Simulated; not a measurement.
`F[CH]([SiH3])[GaH2]` + `NC(N)(N)F` → `NC(N)(N)[SiH3]` + `F[CH](F)[GaH2]`  (formal exchange of groups at the Si–C bond)

Calculated with an electronic-structure code (gas phase, PBE0-D4/def2-TZVP geometries, no zero-point term in ΔE). CCSD(T)/CBS is the MP2 limit (def2-TZVPP, def2-QZVPP) plus CCSD(T) − MP2 in def2-TZVPP, frozen cores. DFT in def2-TZVPP. B3LYP here is the variant with VWN-RPA as its local correlation; programs differ in this. For Ga outer-core shells are correlated without core-valence functions, which leaves a few kJ/mol of doubt a bond. Scalar relativity is left out up to krypton. One conformer a species, not always the lowest.

(1) Is it downhill or uphill in electronic energy at CCSD(T)/CBS, and by how much? (Best estimate.)

(2) What do these levels give: PBE-D4, PBE0-D4, B3LYP-D4, ωB97M-V, B2PLYP, PBE, PBE0, B3LYP, CCSD/def2-TZVPP, HF/def2-QZVPP, MP2/def2-QZVPP, SCS-MP2/def2-QZVPP? (Best estimate.)

Largest T1 diagnostic among the species: 0.013.

Results:

(1) The calculation gave: Uphill: ΔE = +79.5 kJ/mol.

(2) The program gave: PBE-D4 69.1, PBE0-D4 77.8, B3LYP-D4 74.6, ωB97M-V 80.1, B2PLYP 78.8, PBE 71.2, PBE0 79.6, B3LYP 77.8, CCSD/def2-TZVPP 80.9, HF/def2-QZVPP 91.3, MP2/def2-QZVPP 79.0, SCS-MP2/def2-QZVPP 78.0 kJ/mol.

The D4 term adds −3.2 kJ/mol with B3LYP and −1.8 kJ/mol with PBE0; it sums over pairs of atoms, weighted by their polarisabilities, and B3LYP, whose exchange is more repulsive, gets the larger term. In def2-TZVPP, CCSD(T) changes the Hartree–Fock value by −13.5 kJ/mol (the triples alone add −2.3 kJ/mol) and MP2 changes it by −13.3 kJ/mol. From PBE to PBE0 (25 % exact exchange), in def2-TZVPP and without D4, ΔE moves by +8.4 kJ/mol.

Wall times of runs on species here (7 to 14 atoms): PBE-D4/def2-TZVPP single point (4 runs), 1.7 to 4.6 s each; B97M-V/def2-TZVPP single point (3 runs), 6 to 17 s each; MP2/def2-QZVPP single point (4 runs), 15 to 42 s each; CCSD(T)/def2-TZVPP single point (4 runs), 79 s to 9.5 min each. They ran on 2 to 4 threads of various Arm Neoverse and Intel Xeon processors (where recorded). Some hosts were shared, and the program was a development build.
